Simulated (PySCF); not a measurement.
H$_{2}$F$_{2}$OSSi, singlet, at a GFN2-xTB geometry, atoms displaced at random by about 0.08 Å a coordinate.

Here is a job for PySCF.
```python
from pyscf import gto, scf

mol = gto.M(
    atom='''
O     0.12186846    1.81687023    0.61949844
Si   -0.35815896    0.14799808    0.09581548
F    -0.22072785    0.39669396   -1.78547268
F    -1.76996764   -0.33143156    0.17909362
S     1.17585144   -1.32476875    0.55370912
H    -0.27970125    2.44174263    0.59152387
H     1.79265120   -0.50363999    1.04379684
''',
    basis='sto-3g',
    verbose=4,
)

mf = scf.RHF(mol)
mf.kernel()
g = mf.nuc_grad_method()
grad = g.kernel()
```

**Question.** What does this run give for the total energy, Mulliken (on the basis functions themselves) charges in atom order, HOMO-LUMO gap, dipole moment, number of basis functions, nuclear repulsion energy?

**Answer.** 
The total energy is -949.6994 Eh and the Mulliken (on the basis functions themselves) charges in atom order is O1 -0.61, Si2 1.04, F3 -0.31, F4 -0.34, S5 -0.05, H6 0.30, H7 -0.03. The HOMO-LUMO gap is 15.65 eV, the dipole moment is 2.46 D and the number of basis functions is 35. The nuclear repulsion energy comes out as 307.1044 Eh.
